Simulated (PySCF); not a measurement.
A side-by-side comparison of computed properties.

First species: C2H7N3Si2.
SMILES: `[SiH3]c1nncn1[SiH3]`

Second species: 2-chlorobenzonitrile, C7H4ClN.
Structure used (GFN2-xTB), in Å, numbered top down from 1:
```xyz
13
C7H4ClN angstrom
N      3.434    1.053   -0.180
C      2.341    0.714   -0.121
C      0.985    0.319   -0.050
C     -0.016    1.290    0.007
C     -1.343    0.913    0.075
C     -1.682   -0.432    0.085
C     -0.700   -1.406    0.028
C      0.633   -1.034   -0.039
Cl     1.868   -2.239   -0.110
H      0.266    2.333   -0.003
H     -2.113    1.667    0.119
H     -2.719   -0.726    0.137
H     -0.959   -2.452    0.035
```

Levels: CAM-B3LYP/def2-SVPD for dipole moment, HOMO energy, LUMO energy, HOMO–LUMO gap, static isotropic polarisability and electronic spatial extent ⟨r²⟩ about the centre of nuclear charge; TDDFT CAM-B3LYP/def2-SVPD for lowest singlet excitation; TDA CAM-B3LYP/def2-SVPD for lowest triplet excitation (Tamm–Dancoff); GFN2-xTB for rotational constant A and rotational constant C. Geometries: GFN2-xTB. Each structure is a single optimised conformer of the isolated species, non-relativistic unless stated; the electronic structure was computed with PySCF and density fitting.

Problem. Which of the two has the higher HOMO energy, and by how much?

Solution. The first: -8.81 eV against -9.00 eV, a difference of 0.19 eV.

Problem. Which has the higher static isotropic polarisability?

Solution. The second: 96.6 au against 91.4 au, a difference of 5.2 au.

Problem. Which has the higher T1 energy?

Solution. The first: 4.74 eV against 3.75 eV, a difference of 0.99 eV.

Problem. Which of the two has the higher S1 energy, and by how much?

Solution. The first: 5.56 eV against 5.06 eV, a difference of 0.50 eV.

Problem. Which has the higher HOMO–LUMO gap?

Solution. The first: 9.31 eV against 8.17 eV, a difference of 1.14 eV.

Problem. Which has the higher ⟨r²⟩?

Solution. The second: 1290 bohr² against 1130 bohr², a difference of 160 bohr².

Problem. Which has the higher rotational constant C?

Solution. The first: 1.024 GHz against 0.825 GHz, a difference of 0.199 GHz.

Problem. Which has the higher LUMO energy?

Solution. The first: 0.50 eV against -0.83 eV, a difference of 1.33 eV.

On the first: No computed singlet falls in the visible range (750 to 380 nm, 1.65 to 3.26 eV); S1 lies 2.30 eV above its blue end.

On the second: The dipole equals about 17.7 × 10⁻³⁰ C·m (1 D = 3.33564 × 10⁻³⁰ C·m). The vertical singlet–triplet gap S1 − T1 is 1.31 eV (TDDFT singlet less Tamm–Dancoff triplet; S1: HOMO→LUMO, weight 0.56; T1: HOMO→LUMO, weight 0.48, beside HOMO−1→LUMO, weight 0.27).

Time and hardware: of two timed runs behind this (TDDFT CAM-B3LYP/def2-SVPD; inputs of 13 to 14 atoms), the shorter needed 41 s of wall time and the longer 56 s, on one thread of Arm Neoverse V2 (where recorded). Some hosts were shared, so the times are rough.
